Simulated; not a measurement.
Initial-state core-level shifts of the einsteinium ion Es+ when its valence configuration changes from [Rn] 5f11 7s1. Method: Dirac Kohn-Sham, PBEsol, spin-unpolarised, spherical densities, finite nucleus; open shells fill j = l - 1/2 first; Fermi nuclear charge, rms radius 5.85 fm (estimated from 0.836 A^(1/3) + 0.57 fm); computed with a radial shooting solver on a logarithmic mesh with Libxc functionals. Shifts are changes of the shell-averaged eigenvalues in eV (positive: less bound); the change of the density at the nucleus, which sets a Mossbauer isomer shift, is in e/bohr^3, on a base of 1.119e+07.

| valence | 2p | 3s | 5p | 6s | density at nucleus |
|---|---|---|---|---|---|
| 5f10.5 7s1 7p0.5 | -3.742 | -3.888 | -3.839 | -3.136 | +123 |
| 5f11 7s0.5 7p0.5 | -0.579 | -0.575 | -0.579 | -0.603 | -136 |
| 5f9.5 7s1 7p1.5 | -11.780 | -12.276 | -12.016 | -9.536 | +423 |
| 5f10 7s2 | -6.570 | -6.885 | -6.746 | -5.197 | +570 |
| 5f9 6d2 7s1 | -10.372 | -11.139 | -10.705 | -7.124 | +402 |
| 5f9.5 7s2 7p0.5 | -10.712 | -11.210 | -10.948 | -8.463 | +753 |
| 5f10.5 7p1.5 | -4.852 | -4.990 | -4.948 | -4.277 | -173 |
| 5f10 7s1 7p1 | -7.679 | -7.989 | -7.855 | -6.323 | +265 |
| 5f12 | +5.461 | +5.699 | +5.681 | +4.607 | -425 |

Cost: 10 timed runs behind this took 0.22 to 0.25 s of wall time each (median 0.24 s), on one thread (processor not recorded).
